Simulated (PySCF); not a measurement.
Order these species by their calculated properties.

Each SMILES stands for a single optimised conformer of the isolated species, non-relativistic unless stated; the electronic structure was computed with PySCF and density fitting.

The conformers computed, where there is a choice (atom-mapped SMILES and torsion angles):
- `[NH2+:1][CH2:2][CH2:3][CH2:4][F:5]`: N1–C2–C3–C4 173°, C2–C3–C4–F5 32°, H–N1–C2–C3 -6°, H–N1–C2–C3 172°
- `[CH2:1]=[CH:2]/[CH:3]=[CH:4]\[CH2:5][CH2:6][NH:7]`: C1–C2–C3–C4 177°, C3–C4–C5–C6 -101°, C4–C5–C6–N7 -179°, H–N7–C6–C5 -5°
- `[CH2:1]=[C:2]([CH3:3])[O:4][CH2:5][C:6]([F:7])[CH2:8][F:9]`: C1–C2–O4–C5 0°, C2–O4–C5–C6 175°, O4–C5–C6–F7 128°, C5–C6–C8–F9 -71°
- `[CH:1]#[C:2][SiH2:3][NH:4][SiH:5][NH2:6]`: C2–Si3–N4–Si5 163°, Si3–N4–Si5–N6 162°, H–N6–Si5–N4 -51°, H–N6–Si5–N4 172°
- `[CH2:1]=[C:2]/[CH:3]=[CH:4]\[CH2:5][CH2:6][NH2:7]`: C3–C4–C5–C6 110°, C4–C5–C6–N7 174°, H–N7–C6–C5 62°, H–N7–C6–C5 -179°
- `[H]/[N:7]=[C:5](\[CH:4]=[C:2](/[CH2:1])[CH3:3])[CH3:6]`: C2–C4–C5–C6 -162°
- `[CH:1]#[C:2][SiH:3][NH:4][SiH2:5][NH2:6]`: C2–Si3–N4–Si5 -162°, Si3–N4–Si5–N6 -160°, H–N6–Si5–N4 52°, H–N6–Si5–N4 -173°

Question: Rank by smallest rotational constant, lowest first (GFN2-xTB).
A. `C#C[SiH2]N[SiH]N` [radical]
B. `[H]/N=C1/C[C](C)[C@H]1C` [radical]
C. `[NH2+]CCCF` [radical]
D. `[H]/N=C(C)\C=C(/[CH2])C` [radical]
E. `C=C/C=C\CC[NH]` [radical]
F. `C=C(C)OC[C](F)CF` [radical]
G. `C=[C]/C=C\CCN` [radical]

Answer: F (0.696 GHz), A (0.847 GHz), E (1.027 GHz), G (1.082 GHz), D (1.327 GHz), B (1.632 GHz), C (2.279 GHz).

Question: Rank by isotropic g value, highest first (unrestricted B3LYP/pcH-1, mean-field spin–orbit at GFN2-xTB geometries).
A. `[H]/N=C(C)\C=C(/[CH2])C` [radical]
B. `[H]/N=C(\C)[C]=C(C)C` [radical]
C. `C#C[SiH2]N[SiH]N` [radical]
D. `[NH2+]CCCF` [radical]
E. `C=C/C=C\CC[NH]` [radical]
F. `C#C[SiH]N[SiH2]N` [radical]

Answer: E (2.00448), D (2.00360), B (2.00324), A (2.00303), F (2.00249), C (2.00234).

By how much do the two ends of that ranking differ?

By 0.00214, between `C=C/C=C\CC[NH]` [doublet state] and `C#C[SiH2]N[SiH]N` [doublet state].

Timing: 9 timed runs behind this (inputs of 13 to 18 atoms) needed 25 s to 2 min of wall time each (median 60 s), on one thread of various AMD EPYC, Arm Neoverse and Intel Xeon processors. The hosts were shared with other jobs.
